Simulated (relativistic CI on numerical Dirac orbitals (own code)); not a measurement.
Radial Dirac CI calculation of Hs65+: levels, rates and radial parameters.

Command:

```sh
python run_levels.py task.json out
```

Input:

```
atom Hs  Z=108  charge=65  electrons=43
nucleus A=269  rms_radius_fm=5.9666
hamiltonian dirac-coulomb  breit=on  qed=on  c_scale=1
orbitals kli  potential=per-configuration
slater_scale 1
correlation none
mixing on
configurations
  [Kr] 4d7
  [Kr] 4d6 4f
  [Ar] 3d10 4s2 4p5 4d8
  [Kr] 4d5 4f2
  [Ar] 3d10 4s2 4p4 4d9
  [Ar] 3d10 4s2 4p5 4d7 4f
  [Ar] 3d10 4s 4p6 4d8
  [Ar] 3d10 4s 4p6 4d7 4f
  [Ar] 3d10 4s2 4p5 4d6 4f2
  [Ar] 3d10 4p6 4d9
  [Kr] 4d6 5s
  [Kr] 4d5 4f 5s
  [Ar] 3d10 4s 4p5 4d9
  [Kr] 4d5 4f 5p
  [Kr] 4d6 5p
  [Ar] 3d10 4p6 4d7 4f2
  [Ar] 3d10 4s 4p6 4d6 4f2
  [Ar] 3d10 4s 4p5 4d8 4f
  [Kr] 4d6 5d
  [Kr] 4d5 5s2
  [Ar] 3d10 4s2 4p5 4d7 5s
  [Ar] 3d10 4s2 4p4 4d8 5s
  [Kr] 4d6 5f
  [Ar] 3d10 4s2 4p5 4d7 5p
  [Kr] 4d6 5g
  [Ar] 3d10 4p6 4d8 4f
  [Kr] 4d6 6s
  [Ar] 3d10 4s 4p6 4d7 5s
  [Kr] 4d6 6d
  [Ar] 3d10 4s 4p6 4d6 5s2
  [Ar] 3d10 4p6 4d8 5p
end
```

Hardware: one thread of Intel Xeon 6975P-C, on a shared host. Rates were computed among at most 500 levels.

(1) How large is the problem, and how long does it take?

## Answers

(1) 27934 determinants at the lowest M give 27934 levels; 220 SCF iterations in all; about 250 s of CPU and 2.5 GiB at the peak.
